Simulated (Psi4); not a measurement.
C₅H₁₃O₃Si, charge -1, singlet, at a GFN2-xTB geometry (a state made from the parent by changing its charge) (a gas-phase anion, which may not be bound at this level). Base run: B3LYP/STO-3G (Psi4).

The Psi4 input:
```
memory 2 GB

molecule mol {
-1 1
  C     2.922378    0.773990    1.615699
  C     1.750219    0.948380    0.650237
  O     1.037124   -0.225702    0.536988
  Si    0.107846   -0.478231   -0.865261
  C    -0.211749   -2.354034   -0.653818
  O     0.681879    0.054225   -2.185097
  O    -1.371818    0.264046   -0.504861
  C    -1.990808    0.140190    0.721992
  C    -2.954579    1.306137    0.948415
  H     3.481125    1.704382    1.709507
  H     2.556654    0.476496    2.597046
  H     3.583421   -0.005575    1.244813
  H     2.122426    1.258243   -0.335766
  H     1.093642    1.759286    1.017327
  H     0.611686   -2.936355   -1.056320
  H    -0.357977   -2.654681    0.380667
  H    -1.104481   -2.626799   -1.212176
  H    -2.557522   -0.808279    0.771435
  H    -1.248774    0.120615    1.535587
  H    -3.699397    1.326408    0.155778
  H    -3.455962    1.208668    1.911470
  H    -2.404923    2.244298    0.922895
}

set basis sto-3g
set reference rks

energy('b3lyp')
print_variables()
```

Variants of this job, named by their change:

```tsv
change	ΔE vs base (mEh)	SCF cycles	grid points	basis functions
base	0.000	9	461583	62
dft_spherical_points = 434	-0.025	9	663066	62
diis_max_vecs = 15	0.000	9	461583	62
scf_type = pk	3.053	9	461583	62
df_basis_scf = cc-pvtz-jkfit	2.472	9	461583	62
d_convergence = 1e-8	0.000	12	461583	62
dft_radial_points = 150	0.000	9	915586	62
guess = gwh	0.000	11	461583	62
cholesky_tolerance = 1e-3 (with scf_type cd)	3.972	9	461583	62
guess = sadno	0.000	11	461583	62
dft_radial_scheme = becke	0.001	9	408430	62
dft_radial_scheme = multiexp	0.001	9	492193	62
dft_radial_scheme = mura	0.000	9	470321	62
```

A gas-phase anion may not be bound at this level; its values then depend on the basis.
